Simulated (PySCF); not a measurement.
Parent: `[CH2:1]=[N:2][SiH2:3][O:4][CH3:5]` with C1–N2–Si3–O4 126°, N2–Si3–O4–C5 58°, C2H7NOSi.

Theory: PySCF 2.14.0, PBE0-D3(BJ)/def2-SVP geometry optimisation, gas phase. One conformer each, not checked by frequencies here.

```json
{"coordinate of the parent": "C1=N2", "value": "1.261 Å"}
{"coordinate of the parent": "N2–Si3", "value": "1.753 Å"}
{"coordinate of the parent": "Si3–O4", "value": "1.654 Å"}
{"coordinate of the parent": "O4–C5", "value": "1.403 Å"}
{"coordinate of the parent": "C1–N2–Si3", "value": "125.4°"}
{"coordinate of the parent": "N2–Si3–O4", "value": "108.7°"}
{"coordinate of the parent": "Si3–O4–C5", "value": "124.2°"}
```

How does the shared frame change in `[CH3:1][O:2][SiH2:3][B:4]([Cl:5])[Cl:6]` with C1–O2–Si3–B4 -176°, O2–Si3–B4–Cl5 176°, CH5BCl2OSi? Atoms pair as Si3 = Si3, O4 = O2, C5 = C1 (parent first).

```csv
parent,relative,value in the relative,change
Si3–O4,Si3–O2,1.666 Å,+0.012
O4–C5,O2–C1,1.400 Å,-0.003
Si3–O4–C5,Si3–O2–C1,124.2°,0.0
```

Of the parent's bonds, Si3–O4 changes most (+0.012 Å). Bonds of the relative outside the shared frame: Si3–B4 2.015, B4–Cl5 1.752, B4–Cl6 1.742 Å.

How does the shared frame change in `[CH3:1][O:2][SiH2:3][Br:4]` with C1–O2–Si3–Br4 179°, CH5BrOSi? Atoms pair as Si3 = Si3, O4 = O2, C5 = C1 (parent first).

| parent | relative | value in the relative | change |
| --- | --- | --- | --- |
| Si3–O4 | Si3–O2 | 1.653 Å | -0.001 |
| O4–C5 | O2–C1 | 1.403 Å | 0.000 |
| Si3–O4–C5 | Si3–O2–C1 | 124.6° | +0.4 |

No shared bond changes by more than 0.004 Å. Bonds of the relative outside the shared frame: Si3–Br4 2.211 Å. Point group C1 → Cs.

Run times: 3 timed runs behind this (PBE0-D3(BJ)/def2-SVP geometry optimisation; inputs of 9 to 12 atoms) needed 34 to 60 s of wall time each, on one thread of Intel Xeon Platinum 8488C (where recorded). Some hosts were shared, so the times are rough.
